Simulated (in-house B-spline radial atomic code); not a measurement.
Whole-atom quantities along the 88-electron series, configuration [Xe] 4f14 5d10 5f8 6s2. Computed with a B-spline radial code for spherical atoms: non-relativistic Hartree-Fock, average of the configuration, point nuclei.

For ions that NIST doesn't list, the configuration is carried over from the isoelectronic series.

This level leaves out relativity, spin-orbit splitting included, which matters for heavy ions.

```csv
ion,Z,E/Z² (Eh),Σ<r²> (bohr²),n(0)/Z³ (bohr⁻³),Lamb diamagnetic shielding (ppm),repulsion over attraction
Lr15+,103,-3.1567,21.253,0.72462,13534.8,0.14718
Rf16+,104,-3.1672,20.289,0.72487,13697.5,0.1463
Db17+,105,-3.1776,19.401,0.72511,13860.3,0.14542
Sg18+,106,-3.1878,18.579,0.72535,14022.9,0.14455
Bh19+,107,-3.1979,17.816,0.72559,14185.4,0.14367
Hs20+,108,-3.2078,17.107,0.72583,14347.9,0.14279
Mt21+,109,-3.2177,16.444,0.72606,14510.4,0.14192
Ds22+,110,-3.2274,15.824,0.72629,14672.8,0.14105
Rg23+,111,-3.2369,15.243,0.72651,14835.1,0.14018
Cn24+,112,-3.2464,14.697,0.72674,14997.4,0.13932
Fl26+,114,-3.2649,13.698,0.72718,15321.9,0.13761
Mc27+,115,-3.274,13.24,0.72739,15484.1,0.13676
Lv28+,116,-3.283,12.806,0.7276,15646.2,0.13592
Ts29+,117,-3.2918,12.396,0.72781,15808.3,0.13509
Og30+,118,-3.3005,12.006,0.72802,15970.4,0.13426
```

(1) With what power of Z does the column «Σ<r²> (bohr²)» change over this range?

Results:

(1) A fit of the logarithm of its size against log Z from Z = 103 to 118 has slope -4.18. Unscreened non-relativistic hydrogenic orbitals would give -2.

Cost: 15 timed runs behind this needed 0.07 to 0.15 s of wall time each (median 0.13 s), on one thread (processor not recorded).
